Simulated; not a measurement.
Program: an electronic-structure code. Geometries: PBE0-D4/def2-TZVP. ΔE: electronic, gas phase. CBS: MP2 limit from def2 TZ/QZ plus the TZ coupled-cluster correction, frozen cores. This one scheme is used for every species. Functionals use def2-TZVPP. B3LYP here is the variant with VWN-RPA as its local correlation; programs differ in this. One conformer a species, not always the lowest.

Reaction (ligand exchange at a B–C bond): `CB(C)CO` + `O=CO` → `CB(C)OC=O` + CH₃OH

`CB(C)CO`:

Z-matrix (Å, degrees):
```
C
B 1 1.568
H 1 1.096 2 111.1
H 1 1.099 2 109.5 3 116.0
H 1 1.091 2 114.7 3 -123.6
C 2 1.565 1 121.4 3 129.4
C 2 1.566 1 120.1 3 -51.5
H 6 1.096 2 110.8 1 51.3
H 6 1.092 2 115.2 1 175.2
H 6 1.098 2 108.7 1 -63.5
O 7 1.417 2 119.1 1 4.5
H 7 1.107 2 107.1 1 -121.6
H 7 1.100 2 108.1 1 127.1
H 11 0.959 7 108.3 2 -27.6
```

`O=CO`:

```xyz
5

O    -0.398   -0.430    1.200
C     0.163    0.179    0.340
O    -0.005   -0.010   -0.971
H     0.896    0.981    0.509
H    -0.655   -0.720   -1.078
```

`CB(C)OC=O`:

```xyz
13

C     0.447    1.355    1.192
B     0.069    0.248    0.158
C    -1.386   -0.290   -0.020
O     1.127   -0.195   -0.640
C     1.127   -1.286   -1.423
O     0.460   -2.261   -1.265
H     0.059    2.317    0.834
H     1.520    1.465    1.350
H    -0.046    1.183    2.154
H    -1.489   -1.203    0.579
H    -2.128    0.422    0.347
H    -1.633   -0.581   -1.043
H     1.872   -1.173   -2.224
```

CH₃OH:

Z-matrix (Å, degrees):
```
C
O 1 1.409
H 1 1.097 2 112.4
H 1 1.090 2 107.0 3 -118.5
H 1 1.097 2 112.4 3 123.0
H 2 0.959 1 108.5 3 -61.6
```

```json
{"level": "B3LYP-D4", "ΔE (kJ/mol)": "-107.8", "difference from CCSD(T)/CBS": "0.0"}
{"level": "ωB97M-V", "ΔE (kJ/mol)": "-104.2", "difference from CCSD(T)/CBS": "3.6"}
{"level": "r2SCAN", "ΔE (kJ/mol)": "-102.4", "difference from CCSD(T)/CBS": "5.4"}
{"level": "HF/def2-TZVPP", "ΔE (kJ/mol)": "-122.3", "difference from CCSD(T)/CBS": "-14.5"}
{"level": "MP2/def2-TZVPP", "ΔE (kJ/mol)": "-108.4", "difference from CCSD(T)/CBS": "-0.6"}
{"level": "SCS-MP2/def2-TZVPP", "ΔE (kJ/mol)": "-111.6", "difference from CCSD(T)/CBS": "-3.8"}
{"level": "CCSD(T)/def2-TZVPP", "ΔE (kJ/mol)": "-108.7", "difference from CCSD(T)/CBS": "-0.9"}
{"level": "HF/def2-QZVPP", "ΔE (kJ/mol)": "-123.1", "difference from CCSD(T)/CBS": "-15.3"}
{"level": "MP2/def2-QZVPP", "ΔE (kJ/mol)": "-108.1", "difference from CCSD(T)/CBS": "-0.3"}
{"level": "MP2/CBS(def2)", "ΔE (kJ/mol)": "-107.4", "difference from CCSD(T)/CBS": "0.4"}
{"level": "CCSD(T)/CBS", "ΔE (kJ/mol)": "-107.8", "difference from CCSD(T)/CBS": "0"}
```

Largest T1 diagnostic among the species: 0.016.

In def2-TZVPP, CCSD(T) changes the Hartree–Fock value by +13.6 kJ/mol (the triples alone add +1.1 kJ/mol) and MP2 changes it by +14.0 kJ/mol. From PBE to PBE0 (25 % exact exchange), in def2-TZVPP and without D4, ΔE moves by −4.3 kJ/mol.

CCSD(T)/CBS has its own doubt, a few kJ/mol and more with outer-core shells, so smaller differences from it don't rank the levels.

Wall times of runs on species here (5 to 14 atoms): PBE0-D4/def2-TZVPP single point (4 runs), 1.2 to 4.8 s each on 2 to 4 threads; B97M-V/def2-TZVPP single point (3 runs), 3.7 to 12 s each on 2 to 4 threads; wB97M-V/def2-TZVPP single point (4 runs), 4.5 to 20 s each on 2 to 4 threads; MP2/def2-QZVPP single point (2 runs), 34 to 49 s each on 4 threads; PBE0-D4/def2-TZVP vibrational analysis (3 runs), 29 s to 3.7 min each on 2 to 4 threads; CCSD(T)/def2-QZVPP single point (2 runs), 87 s to 8 min each on 2 threads. They ran on various AMD EPYC and Arm Neoverse processors (where recorded). Some hosts were shared, and the program was a development build.
